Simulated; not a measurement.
All-electron atom: Hs12+ in [Rn] 5f10.

All-electron calculation, Dirac Kohn-Sham, PBE, spin-unpolarised, spherical densities, finite nucleus; open shells fill j = l - 1/2 first; Fermi nuclear charge, rms radius 5.97 fm (estimated from 0.836 A^(1/3) + 0.57 fm). Program: a radial shooting solver on a logarithmic mesh with Libxc functionals.

Energy parts (hartree):
total: -42818.8500
kinetic: 58809.4627
electron-nucleus: -115670.9968
Hartree: 14686.4700
exchange-correlation: -643.7860

Orbitals (lengths in bohr, moments of r in powers of bohr; <r^-3> diverges for s and p1/2; r(90%) holds 90 % of the orbital's charge):
orbital  occ.  eigenvalue (hartree)  <r^-3>      <r^2>  r(90%)  small-component weight
1s1/2       2             -6383.087       -  0.0001601  0.0199                1.88e-01
2s1/2       2             -1280.495       -   0.002289  0.0695                4.59e-02
2p1/2       2             -1245.608       -   0.001498  0.0589                4.64e-02
2p3/2       4             -921.0661   64350   0.002647  0.0759                3.59e-02
3s1/2       2             -345.3178       -    0.01503   0.169                1.61e-02
3p1/2       2             -328.4569       -    0.01319   0.161                1.61e-02
3p3/2       4             -250.6509   17180    0.01916   0.192                1.30e-02
3d3/2       4             -224.2011    3104    0.01408   0.171                1.29e-02
3d5/2       6             -210.3008    2133    0.01562   0.179                1.22e-02
4s1/2       2             -102.1652       -    0.06776   0.351                6.19e-03
4p1/2       2             -94.02881       -    0.06602   0.349                6.11e-03
4p3/2       4             -72.17166    4951    0.09043   0.407                4.92e-03
4d3/2       4             -59.45939   869.2    0.08644   0.404                4.69e-03
4d5/2       6             -55.79206   576.7    0.09352   0.420                4.44e-03
4f5/2       6             -39.08439   155.0    0.08123   0.404                4.09e-03
4f7/2       8             -38.02109   141.4    0.08436   0.412                3.98e-03
5s1/2       2             -31.25145       -     0.2648   0.684                2.30e-03
5p1/2       2             -27.68922       -     0.2762   0.703                2.20e-03
5p3/2       4             -21.54824    1391     0.3734   0.816                1.73e-03
5d3/2       4             -16.31295   219.9     0.4241   0.881                1.51e-03
5d5/2       6             -15.40443   143.6     0.4579   0.915                1.41e-03
6s1/2       2             -10.98454       -      1.035    1.35                7.35e-04
6p1/2       2              -9.65942       -      1.153    1.43                6.64e-04
5f5/2       6              -9.23986   28.90     0.6189    1.09                1.04e-03
5f7/2       4              -9.04727   26.08     0.6420    1.11                1.00e-03
6p3/2       4              -8.14915   343.4      1.535    1.64                5.19e-04

The highest occupied level is 6p3/2 at -221.75 eV. The electron density at the nucleus is 2.46e+07 e/bohr^3. The density falls to 0.001 e/bohr^3 at r = 2.37 bohr. For comparison, the ionisation energy in NIST's Atomic Spectra Database is 258 eV (theoretical). In exact Kohn-Sham theory the highest level is minus the ionisation energy, but local and semilocal functionals leave it too shallow, through self-interaction and a potential that decays too fast; potentials with the right tail come closer.

Beside tabulated values, note that spin-unpolarised runs miss the spin-polarisation part of the exchange energy of open shells.

Time and hardware: the calculation behind this took 0.19 s on one thread (processor not recorded).
